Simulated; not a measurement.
Reactions of CH$_{4}$BrFOSi (`FCO[SiH2]Br`).

Calculated with an electronic-structure code (gas phase, PBE0-D4/def2-TZVP geometries, no zero-point term in ΔE). CCSD(T)/CBS adds triple-zeta CCSD(T) − MP2 to the extrapolated MP2 energy (def2 sets, frozen cores). This one scheme is used for every species. DFT in def2-TZVPP. B3LYP here is the variant with VWN-RPA as its local correlation; programs differ in this. For Br outer-core shells are correlated without core-valence functions, which leaves a few kJ/mol of doubt a bond. Scalar relativity is left out up to krypton. Each species was taken in one conformer, which may not be the lowest.

```json
{"reaction": "`FCO[SiH2]Br` + HBr → `Br[SiH2]Br` + `OCF`", "MP2/CBS(def2) (kJ/mol)": "-2", "r2SCAN-D4 (kJ/mol)": "2", "B3LYP-D4 (kJ/mol)": "6", "HF/CBS(def2) (kJ/mol)": "10", "CCSD(T)/CBS(def2) (kJ/mol)": "2"}
{"reaction": "`FCO[SiH2]Br` + HCl → `Cl[SiH2]Br` + `OCF`", "MP2/CBS(def2) (kJ/mol)": "-3", "r2SCAN-D4 (kJ/mol)": "-3", "B3LYP-D4 (kJ/mol)": "2", "HF/CBS(def2) (kJ/mol)": "4", "CCSD(T)/CBS(def2) (kJ/mol)": "0"}
{"reaction": "`FCO[SiH2]Br` + `[NH2][AlH2]` → `[AlH2][NH][SiH2]Br` + `OCF`", "MP2/CBS(def2) (kJ/mol)": "25", "r2SCAN-D4 (kJ/mol)": "26", "B3LYP-D4 (kJ/mol)": "27", "HF/CBS(def2) (kJ/mol)": "31", "CCSD(T)/CBS(def2) (kJ/mol)": "25"}
{"reaction": "`FCO[SiH2]Br` + `O[SiH2]F` → `O[SiH](F)[SiH2]Br` + `OCF`", "MP2/CBS(def2) (kJ/mol)": "113", "r2SCAN-D4 (kJ/mol)": "97", "B3LYP-D4 (kJ/mol)": "100", "HF/CBS(def2) (kJ/mol)": "129", "CCSD(T)/CBS(def2) (kJ/mol)": "105"}
```

Largest T1 diagnostic: 0.011, for `O[SiH2]F`.

Wall times of runs on species here (2 to 9 atoms): PBE0-D4/def2-TZVPP single point (10 runs), 0.2 to 4.2 s each; r2SCAN-D4/def2-TZVPP single point (10 runs), 0.6 to 6 s each; PBE0-D4/def2-TZVP relaxation (10 runs), 0.65 to 53 s each; PBE0-D4/def2-TZVP vibrational analysis (9 runs), 1.5 s to 3 min each. They ran on 2 to 4 threads of various AMD EPYC, Arm Neoverse and Intel Xeon processors (where recorded). Some hosts were shared, and the program was a development build.
